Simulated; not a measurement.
A structure relaxed at B3LYP-D4/def2-SVP, charge 0, singlet:

```xyz
14

B     0.059   -0.867    1.100
B     0.343    0.567   -1.255
B    -0.021   -1.107   -0.691
B    -0.876    0.238    0.003
C     0.314    0.620    1.255
C     0.469    1.352    0.040
F    -0.362   -1.751    2.027
H     0.078    1.156    2.180
H     0.205    0.973   -2.372
H    -0.438   -2.048   -1.298
H    -2.042    0.492    0.031
H     0.358    2.440    0.066
H     0.873   -1.495    0.225
H     1.041   -0.570   -1.310
```

(1) Give its formula, name or SMILES.

(2) Summarise the bond lengths by kind (pairs closer than 1.2 times the sum of covalent radii, bridged metal pairs left out).

Results:

(1) nido-2,3-C2B4H8 (F for H, site a on B) (C₂H₇B₄F).

(2) 5 × B–B 1.74 to 1.82 Å; 4 × B–C 1.52 to 1.77 Å; 1 × C–C 1.43 Å; 1 × B–F 1.35 Å; 7 × B–H 1.19 to 1.35 Å; 2 × C–H 1.09 Å.

The B3LYP-D4/def2-SVP relaxation behind this (14 atoms in its input) took 13 s on 4 threads of Arm Neoverse V1. Command: `dft run in.yaml --threads 4 --pin off --events-out ev --progress --plain --max-ram 4787MiB`. The host was shared, and the program was a development build.
